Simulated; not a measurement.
The numbers below are computed, except where a source is named.
Task: The table gives one normalised radial function P(r) = r R(r) of Sg4+ in [Rn] 5f14 6d2 (r in bohr). Code: a radial shooting solver on a logarithmic mesh with Libxc functionals. Model: non-relativistic Kohn-Sham, PBE, spin-polarised, spherical densities, point nucleus; open shells are filled with parallel spins first (spin-orbit coupling, left out, can overturn this in heavy ions); relativity is left out, which matters for an element this heavy.

r	P
0.001835	0.0000
0.002467	0.0000
0.003317	0.0000
0.004496	0.0000
0.006044	0.0000
0.008192	0.0001
0.01101	0.0004
0.01493	0.0014
0.02007	0.0039
0.0272	0.0110
0.03657	0.0287
0.04956	0.0711
0.06663	0.1562
0.0903	0.3086
0.1214	0.5084
0.1632	0.6699
0.2212	0.6152
0.2974	0.2006
0.4031	-0.5019
0.5419	-1.0831
0.7345	-1.2170
0.9875	-0.9319
1.338	-0.5141
1.799	-0.2087
2.438	-0.0557
3.278	-0.0093
4.443	-0.0007
5.974	0.0000

Which n and l does it have? It may be an empty orbital.

Result: n = 5, l = 3: the number of nodes gives n - l - 1 = 1, the rise at small r (about r^(l+1)) gives l, and the extent must fit the shell. The curve is that of 5f down; the table hardly tells the two spins apart. 5f down: eigenvalue -83.702 eV, 1 radial node at r = 0.327 bohr, <r> = 0.811 bohr, 90 % of the charge inside 1.24 bohr.

The calculation behind this took 0.3 s of wall time on one thread (processor not recorded).
